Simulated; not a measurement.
Species: the scandium ion Sc4+. Configuration: [He] 2s2 2p4 3s2 3p5 4f2 (not the ground configuration).

Method: scalar-relativistic Kohn-Sham, exchange-only LDA, spin-unpolarised, spherical densities, finite nucleus; Fermi nuclear charge, rms radius 3.5459 fm; computed with a radial shooting solver on a logarithmic mesh with Libxc functionals.

Energy parts (hartree):
part                   energy
total              -721.58823
kinetic             727.98287
electron-nucleus  -1656.11032
Hartree             236.74968
exchange            -30.21047

Orbitals (lengths in bohr, moments of r in powers of bohr):
1s: occ. 2; eigenvalue (hartree) -168.4447; <1/r> 20.74
2s: occ. 2; eigenvalue (hartree) -22.80012; <1/r> 4.447
2p: occ. 4; eigenvalue (hartree) -19.98529; <1/r> 4.366
3s: occ. 2; eigenvalue (hartree) -5.01786; <1/r> 1.520
3p: occ. 5; eigenvalue (hartree) -4.18919; <1/r> 1.441
3d: occ. 0; eigenvalue (hartree) -2.90909; <1/r> 1.300
4s: occ. 0; eigenvalue (hartree) -1.67180; <1/r> 0.6258
4f: occ. 2; eigenvalue (hartree) -0.74811; <1/r> 0.3891

The highest occupied level is 4f at -20.357 eV. The configuration is held as typed, so some empty levels lie below it. The density falls to 0.001 e/bohr^3 at r = 4.46 bohr. The electron density at the nucleus is 7327 e/bohr^3 (large components only).

Time and hardware: the calculation behind this took 0.06 s on one thread (processor not recorded).
